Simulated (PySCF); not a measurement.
Cl$_{2}$OTi, triplet, at a GFN2-xTB geometry (such geometries of metal compounds can be far from the true shape) (the triplet is an excited state, with one electron moved from O to Ti; this d$^{0}$ Ti(IV) molecule has a closed-shell singlet ground state); PySCF with B3LYP/6-31G, IEF-PCM(tetrahydrofuran).

Here is a job for PySCF.
```python
from pyscf import gto, scf, dft, solvent

mol = gto.M(
    atom='''
Ti   -0.25393257    0.19354860   -0.18169691
Cl    1.67846960   -0.12938756   -1.04236339
Cl   -0.69301964   -0.62172704    1.74748449
O    -1.39576661    1.06385988   -0.99871585
''',
    basis='6-31g',
    spin=2,
    verbose=3,
)

mf = dft.UKS(mol)
mf.xc = 'b3lyp'
mf = mf.PCM()
mf.with_solvent.method = 'IEF-PCM'
mf.with_solvent.eps = 7.4257
mf.with_solvent.vdw_scale = 1.1
mf.kernel()
mf.analyze()
```

The log (banner, timings and long lists left out):

```
WARN: PCM is an experimental feature. It is still in testing.
Features and APIs may be changed in the future.

converged SCF energy = -1845.06556474228  <S^2> = 2.0065245  2S+1 = 3.0043465
**** MO energy ****
                             alpha | beta                alpha | beta
MO #1   energy= -178.882361317319  | -178.881874010269  occ= 1 | 1
MO #2   energy= -101.529121859525  | -101.528321751232  occ= 1 | 1
MO #3   energy= -101.529119277252  | -101.528317684869  occ= 1 | 1
MO #4   energy= -19.9312397556475  | -19.9225343831419  occ= 1 | 1
MO #5   energy= -19.2335610835481  | -19.2139130988945  occ= 1 | 1
MO #6   energy= -16.6442693503854  | -16.641633657668   occ= 1 | 1
MO #7   energy= -16.6429063603542  | -16.6356053803445  occ= 1 | 1
MO #8   energy= -16.6426220960233  | -16.6302898642691  occ= 1 | 1
MO #9   energy= -9.46589602496094  | -9.46515083162504  occ= 1 | 1
MO #10  energy= -9.46588758223471  | -9.46514147775642  occ= 1 | 1
MO #11  energy= -7.22441680151489  | -7.22278336284862  occ= 1 | 1
MO #12  energy= -7.22438398879959  | -7.22275719209377  occ= 1 | 1
MO #13  energy= -7.22150622664871  | -7.220199292393    occ= 1 | 1
MO #14  energy= -7.22149925012836  | -7.2201823980713   occ= 1 | 1
MO #15  energy= -7.22052878899501  | -7.22006071593564  occ= 1 | 1
MO #16  energy= -7.22051252565406  | -7.22005443637439  occ= 1 | 1
MO #17  energy= -2.42923238582903  | -2.3992873996246   occ= 1 | 1
MO #18  energy= -1.56334335346139  | -1.54969318385053  occ= 1 | 1
MO #19  energy= -1.54787449661394  | -1.51482730814668  occ= 1 | 1
MO #20  energy= -1.53467510452162  | -1.48472389469722  occ= 1 | 1
MO #21  energy= -0.982100324047404 | -0.921607768144932 occ= 1 | 1
MO #22  energy= -0.827994785933413 | -0.822126747561929 occ= 1 | 1
MO #23  energy= -0.821353183492291 | -0.815373661175997 occ= 1 | 1
MO #24  energy= -0.45854361946682  | -0.394188446372831 occ= 1 | 1
MO #25  energy= -0.417441329502324 | -0.386616868635386 occ= 1 | 1
MO #26  energy= -0.402307061739593 | -0.380670711752175 occ= 1 | 1
MO #27  energy= -0.394337596639005 | -0.380156129618346 occ= 1 | 1
MO #28  energy= -0.374011605264913 | -0.352261346481481 occ= 1 | 1
MO #29  energy= -0.357802201909874 | -0.348187620802974 occ= 1 | 1
MO #30  energy= -0.354479024482409 | -0.342142341904489 occ= 1 | 1
MO #31  energy= -0.351219659915    | -0.341210285160577 occ= 1 | 1
MO #32  energy= -0.3427047594668   | -0.255835679323727 occ= 1 | 0
MO #33  energy= -0.221888257114857 | -0.0751333914839982 occ= 1 | 0
MO #34  energy= -0.0823318264434711 | -0.0714954742502045 occ= 0 | 0
MO #35  energy= -0.0635500205605481 | -0.0484588620637609 occ= 0 | 0
MO #36  energy= -0.0449615567503454 | -0.0237224871452371 occ= 0 | 0
MO #37  energy= -0.0414391945495369 | -0.00989245133864758 occ= 0 | 0
MO #38  energy= 0.00868453245081824 | 0.0254369571569    occ= 0 | 0
MO #39  energy= 0.0224700036593859 | 0.0291099498080241 occ= 0 | 0
MO #40  energy= 0.0353929496730505 | 0.0385268000567389 occ= 0 | 0
MO #41  energy= 0.039900040984417  | 0.041582506935695  occ= 0 | 0

To work with the spin densities directly, `use mulliken_meta_spin()` only printing them here.

 ** Mulliken spin pop alpha/beta on meta-lowdin orthogonal AOs **
 ** Mulliken Spin Density (per atom)  **
spin density of  0 Ti =      0.94962
spin density of  1 Cl =      0.11502
spin density of  2 Cl =      0.11528
spin density of  3 O =      0.82007
 ** Mulliken pop alpha/beta on meta-lowdin orthogonal AOs **
 ** Mulliken atomic charges   ( Nelec_alpha | Nelec_beta ) **
charge of  0Ti =      1.05964  (    10.94499      9.99537 )
charge of  1Cl =     -0.38230  (     8.74866      8.63364 )
charge of  2Cl =     -0.38204  (     8.74866      8.63338 )
charge of  3O =     -0.29530  (     4.55768      3.73761 )
Dipole moment(X, Y, Z, Debye): -0.61599,  0.46782, -0.43750
```
